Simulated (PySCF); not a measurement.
C₂H₅BBrN. Atoms are numbered in the order given.

```xyz
10

B     -0.5233     0.2349    -0.3237
Br     0.9936     0.0427     0.8784
C     -0.5693    -0.6369    -1.6148
C     -1.7098    -1.0597    -2.1765
H      0.3772    -0.9649    -2.0607
H     -1.7245    -1.6979    -3.0662
H     -2.6897    -0.8028    -1.7570
N     -1.5193     1.1389     0.0282
H     -1.5053     1.6715     0.8876
H     -2.3063     1.3322    -0.5778
```

The structure is a stationary point at PBE0-D3(BJ)/def2-SVP. This is a generated structure with no PubChem entry under its InChIKey; it may be hypothetical. The values are those of a single conformer.

Computed with PBE/def2-TZVP (PySCF).

ESP charges are fitted to the potential on shells at 1.4 to 2.0 van der Waals radii. Atomic charges (e):

```tsv
atom	IAO	meta-Löwdin	Mulliken	ESP fit	Löwdin
B1	0.14	0.10	0.14	0.22	-1.03
Br2	-0.09	-0.13	-0.16	-0.16	0.46
C3	-0.27	-0.20	-0.17	-0.10	-0.14
C4	-0.27	-0.22	-0.23	-0.37	-0.17
H5	0.16	0.13	0.11	0.11	0.16
H6	0.15	0.12	0.12	0.16	0.12
H7	0.14	0.11	0.11	0.17	0.12
N8	-0.53	-0.42	-0.38	-0.74	0.09
H9	0.29	0.25	0.24	0.36	0.19
H10	0.28	0.25	0.23	0.36	0.19
```

### Question
Give the Mayer and Wiberg (Löwdin basis) orders of the bonds. (The exact figures need the calculation; the answer reports its results.)

### Answer

| bond | Mayer | Wiberg |
|---|---|---|
| B1–Br2 | 1.20 | 1.93 |
| B1–C3 | 1.05 | 1.22 |
| C3–C4 | 1.87 | 2.11 |
| C3–H5 | 0.93 | 0.80 |
| C4–H6 | 0.95 | 0.89 |
| C4–H7 | 0.95 | 0.88 |
| B1–N8 | 1.44 | 1.87 |
| N8–H9 | 0.90 | 0.89 |
| N8–H10 | 0.90 | 0.88 |
